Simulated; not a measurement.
Reactions of CH4BFO2 (`COB(O)F`).

Calculated with an electronic-structure code (gas phase, PBE0-D4/def2-TZVP geometries, no zero-point term in ΔE). CCSD(T)/CBS is the MP2 limit (def2-TZVPP, def2-QZVPP) plus CCSD(T) − MP2 in def2-TZVPP, frozen cores. This one scheme is used for every species. Functionals use def2-TZVPP. Triplets are unrestricted, without spin–orbit coupling. Elements past krypton have def2 core potentials. For Br, In outer-core shells are correlated without core-valence functions, which leaves a few kJ/mol of doubt a bond. Scalar relativity is left out up to krypton. Each species was taken in one conformer, which may not be the lowest.

```csv
reaction,CCSD/CBS(def2) (kcal/mol),ωB97M-V (kcal/mol),r2SCAN-D4 (kcal/mol),HF/CBS(def2) (kcal/mol)
`COB(O)F` → `OB(O)CF`,37.7,36.7,37.3,40.8
`COB(O)F` + H₂O → `OB(O)F` + CH₃OH,1.0,0.4,0.2,-0.5
`COB(O)F` + `[CH3][In]([F])[Cl]` → `COB(F)Cl` + `[CH3][In]([OH])[F]`,33.2,33.2,32.5,40.4
`COB(O)F` + NH₃ → `COB(N)F` + H₂O,5.4,5.9,6.2,7.0
`COB(O)F` + HCl → `COB(F)Cl` + H₂O,10.6,10.5,10.1,13.9
`COB(O)F` + CH₃OH → `COB(F)OC` + H₂O,-1.1,-0.5,-0.5,0.3
`COB(O)F` → `OBOCF`,45.6,44.1,44.6,45.7
`COB(O)F` + `[SiH3]Br` → `OB(F)[SiH2]Br` + CH₃OH,35.0,34.7,34.0,41.2
`COB(O)F` + H₂ → `COBF` + H₂O,23.4,25.0,26.3,23.8
`COB(O)F` → `[CH2]` (triplet) + `OB(O)F`,88.3,92.0,85.9,58.4
```

Problem. Give the CCSD(T)/CBS values in the same order. (Best estimate.)

Solution. Computed: 37.3, 1.2, 31.9, 5.4, 9.9, -1.3, 45.2, 34.0, 23.8, 90.8 kcal/mol.

Largest T1 diagnostic: 0.016, for `[CH3][In]([OH])[F]`.

Wall-clock times of runs on species here (2 to 12 atoms): PBE0-D4/def2-TZVPP single point (18 runs), 0.05 to 6 s each; PBE0-D4/def2-TZVP vibrational analysis (17 runs), 0.15 s to 3.6 min each. They ran on 2 to 4 threads of various AMD EPYC, Arm Neoverse and Intel Xeon processors (where recorded). Some hosts were shared with other jobs. The program was a development build.
